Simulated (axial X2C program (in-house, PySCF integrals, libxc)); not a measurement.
Potential curves of LvCl⁻, spin-free

Computed with an in-house relativistic program for diatomic molecules. Spin-free means the one-electron spin-free X2C Hamiltonian. Basis: Lv dyall-acv3z [15s17p12d9f1g], Cl dyall-av3z [9s8p3d2f] (cores contracted in-house); Gaussian nuclei, density fitting, unrestricted open shells. Masses: Lv 293 u (mass number), Cl 34.969 u.

State: M_S = 0, Λ = 0 (closed shell). Energies in eV from the fragments at the same level (Lv + Cl-). Fits are polynomials in 1 − R0/R over 0.85 to 1.23 times the lowest point R0.

```tsv
R (Å)	CCSD(T)
2.4114	-0.8303
2.5474	-1.1596
2.6645	-1.2386
2.7523	-1.2192
2.8402	-1.1558
2.9280	-1.0637
```

Correlated methods: 14 electrons correlated (number of frozen shells: Lv 6 s, 5 p, 4 d, 2 f; Cl 2 s, 1 p), 276 virtual spin orbitals or spinors in MP2, 90 natural virtuals in coupled cluster.

Occupations by symmetry block were frozen at the best pattern of an incomplete PBE0 search. The closed shell is kept restricted, so the energy runs too high when the bond is stretched far. Dissociation energies refer to the lowest single-determinant-based atoms at the same level and basis. Coupled cluster ran in a truncated set of natural virtual spinors; the MP2 energy of the rest was added. (T) has no such correction and the atoms are truncated less, which lowers De at CCSD(T) by a hundredth of an eV or more. Other states lie close and PBE0, whose exact exchange favours high spin, may order them wrongly; the determinant shown need not be the ground state. The nearest other spin-free determinant of the search, M_S = 1, Λ = 1, lies 0.29 eV up at the distance of the search. With the outer-core shells frozen, correlated bond lengths of heavy atoms tend to come out a few hundredths of an ångström too long. Spin–orbit coupling changes these values markedly for this molecule (Re by over 0.02 Å or De by over 0.25 eV), so the spin-free numbers are a model. Spin-free De lacks the spin–orbit lowering of the heavy p-block atom, a tenth of an eV or more for 4p and 5p, up to an eV for 6p and one to two eV for 7p atoms, less what an open-shell molecule gains itself. Coupled cluster ran on the points near the minimum only. MP2 and coupled cluster on one determinant become unreliable at the stretched end.

Question: What are Re, ωe and De at the CCSD(T) level?

Answer: At CCSD(T), spin-free: Re = 2.677 Å, ωe ≈ 261 cm⁻¹, De = 1.24 eV to Lv + Cl-; Be follows as 0.0753 cm⁻¹.

The calculation behind this (2 atoms in its input) took 33 s on one thread of Arm Neoverse V2. The host was shared with other jobs.
